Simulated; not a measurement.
Species: Re17+. Configuration: [Kr] 4d10 4f12.

Calculated with a radial shooting solver on a logarithmic mesh with Libxc functionals: scalar-relativistic Kohn-Sham, PBEsol, spin-polarised, spherical densities, point nucleus; open shells are filled with parallel spins first (spin-orbit coupling, left out, can overturn this in heavy ions).

Energy parts (hartree):
total: -16581.6587
kinetic: 18335.1355
electron-nucleus: -40224.3018
Hartree: 5619.2760
exchange-correlation: -311.7683

Orbitals (lengths in bohr, moments of r in powers of bohr; r(max) is where P^2 peaks):
\begin{tabular}{lrrrr}
orbital & occ. & eigenvalue (hartree) & <1/r> & r(max) \\ \hline
1s down & 1 & -2647.240 & 88.78 & 0.01124 \\
1s up & 1 & -2647.239 & 88.78 & 0.01124 \\
2s up & 1 & -470.7484 & 20.77 & 0.06452 \\
2s down & 1 & -470.7463 & 20.77 & 0.06452 \\
2p up & 3 & -412.6611 & 18.75 & 0.05303 \\
2p down & 3 & -412.6595 & 18.75 & 0.05303 \\
3s up & 1 & -119.7770 & 7.695 & 0.1820 \\
3s down & 1 & -119.7230 & 7.697 & 0.1819 \\
3p up & 3 & -102.6478 & 7.088 & 0.1803 \\
3p down & 3 & -102.5934 & 7.091 & 0.1803 \\
3d up & 5 & -83.24335 & 6.694 & 0.1468 \\
3d down & 5 & -83.20156 & 6.696 & 0.1467 \\
4s up & 1 & -35.81928 & 3.303 & 0.4113 \\
4s down & 1 & -35.72585 & 3.301 & 0.4113 \\
4p up & 3 & -30.14248 & 3.009 & 0.4310 \\
4p down & 3 & -30.05208 & 3.007 & 0.4311 \\
4d up & 5 & -23.02001 & 2.710 & 0.4393 \\
4d down & 5 & -22.93126 & 2.707 & 0.4394 \\
4f up & 7 & -15.02744 & 2.344 & 0.4033 \\
4f down & 5 & -14.93590 & 2.340 & 0.4037 \\
\end{tabular}

The highest occupied level is 4f down at -406.43 eV. The density falls to 0.001 e/bohr^3 at r = 1.64 bohr. Spin moment in Bohr magnetons: 2. Summed over all electrons, <r^2> = 9.172 bohr^2, which gives a Langevin (diamagnetic) susceptibility term of -7.26 x 10^-6 cm^3/mol.

Run on one thread of a shared host, so times are rough (Arm Neoverse N1): 0.32 s of CPU time, 0.33 s wall, 16 iterations on 2476 mesh points.
